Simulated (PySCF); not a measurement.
## Computed structure and properties of Er(MeCOO)3

System: Er(MeCOO)3 (singlet in the valence; each metal's 4f electrons, 11 of them, lie in its core potential, out of spins and levels); start: template (C3v). Method: PySCF 2.14.0, RKS PBE0, Er lcecp-1-SVP with ECP57, O def2-SVP, C def2-SVP, H def2-SVP; non-relativistic Hamiltonian with scalar-relativistic core potentials where named; density fitting; no spin-orbit coupling.

Input of the relaxation:

```python
mol = gto.M(atom='''
Er     0.00000     0.00000     0.00000
O      2.15838     0.00001     1.10000
O      2.15838     0.00001    -1.10000
C      2.78839     0.00002    -0.00000
C      4.29839     0.00003    -0.00000
H      4.66162     0.00003    -1.02770
H      4.66163     0.89002     0.51380
H      4.66164    -0.88996     0.51380
O     -1.07920     1.86921     1.10000
O     -1.07920     1.86921    -1.10000
C     -1.39421     2.41480     0.00000
C     -2.14922     3.72250     0.00000
H     -2.33084     4.03707    -1.02770
H     -3.10160     3.59208     0.51380
H     -1.56009     4.48208     0.51380
O     -1.07918    -1.86922     1.10000
O     -1.07918    -1.86922    -1.10000
C     -1.39418    -2.41482     0.00000
C     -2.14917    -3.72253     0.00000
H     -2.33078    -4.03710    -1.02770
H     -1.56003    -4.48210     0.51380
H     -3.10155    -3.59212     0.51380''',
    basis={'Er': 'lcecp-1-SVP', 'O': 'def2-SVP', 'C': 'def2-SVP', 'H': 'def2-SVP'},
    ecp={'Er': 'lcecp-1-SVP'},
    charge=0, spin=0)
mf = dft.RKS(mol, xc='PBE0')
mf.grids.atom_grid = (50, 194)  # f atoms: unpruned, at least (60, 302)
mf = mf.density_fit()  # fitting sets: Er AutoAux, O def2-universal-JKFIT, C def2-universal-JKFIT, H def2-universal-JKFIT
mf.conv_tol = 1e-08; mf.max_cycle = 55
mf.kernel(dm0)  # dm0: converged density of the start geometry
# quasi-Newton relaxation in Cartesian coordinates to a largest gradient under 0.00045 Eh/bohr, steps kept in the point group
```

Run from Python with OMP_NUM_THREADS=4; the lines above give its settings. Where DIIS fails, smearing, a level shift and second-order steps follow.
It took 2.7 min on 4 threads of Arm Neoverse V2, with other jobs on the host, from the converged density of the start.

Course of the relaxation:

```tsv
step	energy above end (eV)	largest force component within the symmetry (eV/Å)
0	0.4379	0.814
1	0.2275	0.481
2	0.0510	0.436
3	0.0077	0.201
4	0.0003	0.039
5	0.0001	0.032
6	0.0000	0.023
```

Relaxed geometry (C3v):

```xyz
22

Er    0.0000    0.0000   -0.0001
O     2.0211    0.0000    1.0821
O     2.0137    0.0000   -1.1066
C     2.6589    0.0000   -0.0158
C     4.1546    0.0000   -0.0095
H     4.5519    0.0000   -1.0304
H     4.5105    0.8834    0.5401
H     4.5105   -0.8834    0.5401
O    -1.0106    1.7503    1.0821
O    -1.0069    1.7439   -1.1066
C    -1.3294    2.3026   -0.0158
C    -2.0773    3.5980   -0.0095
H    -2.2760    3.9421   -1.0304
H    -3.0204    3.4645    0.5401
H    -1.4902    4.3479    0.5401
O    -1.0105   -1.7503    1.0821
O    -1.0068   -1.7439   -1.1066
C    -1.3294   -2.3026   -0.0158
C    -2.0773   -3.5980   -0.0095
H    -2.2759   -3.9421   -1.0304
H    -1.4902   -4.3479    0.5401
H    -3.0203   -3.4645    0.5401
```

| contact | Å |
| --- | --- |
| Er1–O2 (MeCOO) | 2.293 |
| Er1–O9 (MeCOO) | 2.293 |
| Er1–O16 (MeCOO) | 2.293 |

On the finer grid (75, 302):

```json
{"HOMO": "-8.35 eV", "LUMO": "-0.44 eV", "Dipole about the centre of mass": "0.24 D", "Set of Mulliken populations of Er1 outside the core potential": "s 2.33, p 6.37, d 1.06, f 0.06", "D3(BJ) dispersion energy (not in the energies)": "-0.435 eV"}
```

| atom | Mulliken (e) | Löwdin (e) | spin (e) |
| --- | --- | --- | --- |
| Er1 | 1.18 | 0.64 | 0.00 |
| O2 | -0.43 | -0.22 | 0.00 |
| O3 | -0.42 | -0.21 | 0.00 |
| C4 | 0.25 | 0.13 | 0.00 |
| C5 | -0.03 | -0.08 | 0.00 |
| H6 | 0.07 | 0.05 | 0.00 |
| H7 | 0.08 | 0.06 | 0.00 |
| H8 | 0.08 | 0.06 | 0.00 |
| O9 | -0.43 | -0.22 | 0.00 |
| O10 | -0.42 | -0.21 | 0.00 |
| C11 | 0.25 | 0.13 | 0.00 |
| C12 | -0.03 | -0.08 | 0.00 |
| H13 | 0.07 | 0.05 | 0.00 |
| H14 | 0.08 | 0.06 | 0.00 |
| H15 | 0.08 | 0.06 | 0.00 |
| O16 | -0.43 | -0.22 | 0.00 |
| O17 | -0.42 | -0.21 | 0.00 |
| C18 | 0.25 | 0.13 | 0.00 |
| C19 | -0.03 | -0.08 | 0.00 |
| H20 | 0.07 | 0.05 | 0.00 |
| H21 | 0.08 | 0.06 | 0.00 |
| H22 | 0.08 | 0.06 | 0.00 |

The 4f levels lie in the core potential and are missing. Their spin isn't counted.

No frequency check is given here. The steps kept the symmetry C3v of the start, so a lower state may lie off it.

Taking off one MeCOO (charge -1, singlet; the rest: singlet) in vacuum, both parts rigid, costs 9.49 eV; the small basis without counterpoise inflates it. Most of it is the attraction of opposite charges; other ways to part are cheaper, and one spin state was tried for the rest.

One start shape was tried, so this needn't be the lowest isomer.

An lcecp potential fixes the number of 4f electrons, so in runs with it no electron can move into or out of that shell.
